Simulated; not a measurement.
One change: `C=NC(F)O[SiH3]` becomes `C=N[CH](F)[GeH3]`.

PBE0-D4/def2-TZVP geometries, multiplicity 1. Each molecule was computed in one conformer, which needn't be the lowest.

Scalar relativity is left out up to krypton.

```
                                          property  `C=NC(F)O[SiH3]`
             HOMO–LUMO gap (B3LYP/def2-TZVPP) / eV              6.54
             LUMO energy (ωB97M-V/def2-TZVPP) / eV              0.96
                LUMO energy (PBE0/def2-TZVPP) / eV             -1.24
               HOMO energy (B3LYP/def2-TZVPP) / eV             -8.04
size of the dipole moment (ωB97M-V/def2-TZVPP) / D              2.17
             HOMO energy (ωB97M-V/def2-TZVPP) / eV            -10.61
```

(1) What does the change do to each property? (Estimate.)

Answers

(1) The program gave:
| property | `C=N[CH](F)[GeH3]` | shift |
| --- | --- | --- |
| HOMO–LUMO gap (B3LYP/def2-TZVPP) / eV | 6.38 | -0.16 |
| LUMO energy (ωB97M-V/def2-TZVPP) / eV | 1.13 | 0.17 |
| LUMO energy (PBE0/def2-TZVPP) / eV | -1.04 | 0.20 |
| HOMO energy (B3LYP/def2-TZVPP) / eV | -7.68 | 0.36 |
| size of the dipole moment (ωB97M-V/def2-TZVPP) / D | 2.86 | 0.69 |
| HOMO energy (ωB97M-V/def2-TZVPP) / eV | -10.12 | 0.49 |

With PBE0 the HOMO rises by 0.38 eV and the LUMO rises by 0.20 eV, so the gap narrows by about 0.18 eV. PBE moves the HOMO by 0.31 eV and ωB97M-V by 0.49 eV. Dipoles are sizes alone; their direction can turn.

B3LYP here is the variant with VWN-RPA as its local correlation; programs differ in this.

Positive LUMOs are unbound, so they and the gaps depend on the basis.

Wall times of runs on species here (11 to 12 atoms): PBE0-D4/def2-TZVPP single point (2 runs), 1.7 to 3.7 s each; wB97M-V/def2-TZVPP single point (2 runs), 6 to 14 s each; PBE0-D4/def2-TZVP relaxation (2 runs), 31 to 67 s each. They ran on 4 threads of Arm Neoverse V1 or Intel Xeon 6975P-C. The hosts were shared, and the program was a development build.
